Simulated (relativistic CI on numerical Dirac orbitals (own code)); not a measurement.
One change at a time: Cf96+

Base calculation: Dirac-Coulomb-Breit CI, orbitals from a KLI potential per configuration, a model potential for QED, unscaled Slater integrals.

Configuration list: 1s², 1s2s, 1s2p, 1s3s, 1s3p, 1s3d, 1s4s, 1s4p, 1s4d, 1s4f, 1s5s, 1s5p, 1s5d, 1s5f, 1s5g, 1s6s, 1s6p, 1s6d, 2s². Levels of other configurations are missing.

Variants: (1) configuration mixing switched off; (2) QED terms removed. Shifts of the energy above 1s² ¹S0, in eV, for the lowest level and the first level of each name with at least 55 % of one term (blank where a level changes its place among those of its configuration and J or its character, or is not in the variant):

```tsv
Level	Base	Δ(1)	Δ(2)
1s² ¹S0	0	0	0
1s2s ³S1	111351	-2	+262
1s2p ³P°1	111496	-2	+311
1s2p ³P°0	111644	-1	+311
1s2s ¹S0	111658	-1	+262
1s2p ³P°2	117481	-2	+312
1s2p ¹P°1	117550	-2	+312
1s3s ³S1	133893	-2	+308
1s3p ³P°1	133928	-2	+322
1s3p ³P°0	133965	-2	+322
1s3s ¹S0	133974	-3	+307
1s3p ³P°2	135714	-2	+322
1s3d ³D2	135721	-2	+326
1s3d ³D1	135731	-2	+326
```

At this charge energies of transitions that change n are usually good to better than 1 %, and those within a shell (Δn = 0) to a few per cent.

Ionisation energy from the two ground configurations alone: base 150585 eV; QED terms removed 150912 eV. The NIST ASD value (theoretical) is 150593 eV.

LS names give the leading component of a level, which can be under half, so a name can repeat, a term be missing and a line seem to break the LS rules.

Cost: 3 timed runs behind this needed 0.23 to 3.9 s of wall time each, on one thread (processor not recorded).
